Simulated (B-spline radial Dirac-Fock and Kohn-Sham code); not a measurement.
**Energy-loss ionisation edge O2 (5p1/2) of Cm**

System: neutral curium in the configuration [Rn] 5f7 6d1 7s2. Level of theory: the first Born approximation with generalised oscillator strengths from a Dirac-Hartree-Slater potential (longitudinal and transverse terms; continuum final states only, so no white lines or fine structure); a radial atomic solver. The edge is taken at 313.0 eV (tabulated value).

Edge shape dσ/dE in barn per eV:

| E − edge (eV) | 60 kV, 100 mrad | 100 kV, 50 mrad | 300 kV, 10 mrad |
| --- | --- | --- | --- |
| 1 | 48.4 | 31.6 | 11.0 |
| 3 | 48.8 | 31.7 | 10.7 |
| 6 | 51.2 | 32.9 | 10.6 |
| 10 | 55.0 | 34.9 | 10.5 |
| 15 | 57.0 | 35.8 | 10.2 |
| 20 | 56.0 | 34.9 | 9.62 |
| 30 | 51.8 | 31.9 | 8.42 |
| 40 | 47.9 | 29.1 | 7.32 |
| 50 | 44.8 | 26.8 | 6.40 |
| 65 | 41.6 | 24.2 | 5.32 |
| 80 | 39.3 | 22.1 | 4.47 |
| 100 | 36.0 | 19.4 | 3.56 |
| 125 | 30.6 | 15.7 | 2.70 |
| 150 | 25.3 | 12.4 | 2.09 |
| 200 | 17.1 | 7.69 | 1.35 |
| 250 | 12.0 | 5.03 | 0.945 |
| 300 | 8.94 | 3.51 | 0.711 |

For the first setting the maximum lies 15 eV above the edge. The intensity 300 eV above the edge is 16 % of the maximum.

Values without a named source are computed, but for edge energies of neutral atoms, which are taken from tables.
